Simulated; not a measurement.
Results of a calculation; reference values are marked as such.
The mendelevium ion Md4+, configuration [Rn] 5f11. Code: a radial shooting solver on a logarithmic mesh with Libxc functionals. Model: scalar-relativistic Kohn-Sham, SCAN, spin-unpolarised, spherical densities, finite nucleus; meta-GGA in the generalised Kohn-Sham scheme; Fermi nuclear charge, rms radius 5.89 fm (estimated from 0.836 A^(1/3) + 0.57 fm).

Radial electron density D(r) = 4 pi r^2 rho(r):

r (bohr),D(r) (e/bohr)
0.0007673,26.79
0.001032,38.05
0.001376,52.47
0.001835,70.56
0.002467,92.45
0.003291,115.1
0.004389,135.5
0.005901,148.9
0.007871,150.1
0.0105,140.5
0.01411,130.8
0.01882,139.2
0.02511,171.4
0.03376,202.4
0.04502,193.4
0.06005,164.0
0.08073,177.2
0.1077,200.1
0.1436,156.3
0.1931,131.0
0.2575,150.3
0.3435,101.4
0.4581,56.12
0.6159,52.91
0.8215,37.05
1.096,21.45
1.473,11.27
1.965,3.796
2.621,0.6004
3.523,0.03197
4.699,0.0005146

D(r) has 5 maxima, at r = 0.00698, 0.0369, 0.104, 0.251, 0.560 bohr, and minima at 0.0148, 0.0650, 0.181, 0.521 bohr, inside which lie 1.81, 10.70, 30.23, 63.94 electrons.

Cost: the run behind this took 0.15 s on one thread (processor not recorded).
